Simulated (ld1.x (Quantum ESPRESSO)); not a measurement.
## How hard is this H PAW potential?

hydrogen (H), PAW, made with ld1.x (Quantum ESPRESSO) 7.5 (LDA (PZ), scalar-relativistic). Core none, reference 1s1. Waves: 1s (bound): rcut 0.60, rcutus 0.80 bohr; 1s channel at -0.05 Ry: rcut 0.60, rcutus 0.80 bohr; 2p channel at -0.15 Ry: rcut 0.55, rcutus 0.70 bohr. Local part: all-electron potential smoothed inside 0.70 bohr (lloc = -1). Core correction: none. Augmentation charge: PSQ, radius 0.60 bohr.

The pseudo-atom Hamiltonian at the reference potential is diagonalised in spherical Bessel functions j_l(qr) that vanish at 20 bohr, with q² up to the cutoff. All-electron valence levels (Ry): 1s -0.4673.

How do the lowest levels (Ry) of each channel move with the cutoff, and are there ghosts?

```tsv
cutoff (Ry)	s #1	s #2	p #1	p #2	d #1	d #2	f #1	f #2	Σ f·Δε (mRy)
8	-0.4156	0.0149	0.0306	0.1008	0.0775	0.1862	0.1194	0.2598	51.7
10	-0.4278	0.0143	0.0306	0.1007	0.0775	0.1862	0.1194	0.2598	39.5
15	-0.4446	0.0134	0.0305	0.1007	0.0775	0.1862	0.1194	0.2598	22.7
18	-0.4526	0.0130	0.0305	0.1007	0.0775	0.1862	0.1194	0.2598	14.7
21	-0.4565	0.0129	0.0305	0.1007	0.0775	0.1862	0.1194	0.2598	10.9
30	-0.4625	0.0126	0.0305	0.1007	0.0775	0.1862	0.1194	0.2598	4.9
35	-0.4644	0.0125	0.0305	0.1007	0.0775	0.1862	0.1194	0.2598	2.9
40	-0.4657	0.0124	0.0305	0.1007	0.0775	0.1862	0.1194	0.2598	1.6
45	-0.4662	0.0124	0.0305	0.1007	0.0775	0.1862	0.1194	0.2598	1.1
55	-0.4670	0.0123	0.0305	0.1007	0.0775	0.1862	0.1194	0.2598	0.4
60	-0.4671	0.0123	0.0305	0.1007	0.0775	0.1862	0.1194	0.2598	0.2
400	-0.4673	0.0123	0.0305	0.1007	0.0775	0.1862	0.1194	0.2598	0.0
```

Result: no extra level below or beside the all-electron valence levels (s, p, d, f tested); 10 mRy is reached at 25 Ry and 1 mRy at 50 Ry.

Run time: the calculation behind this took 0.46 s (wall time) on one thread (processor not recorded).
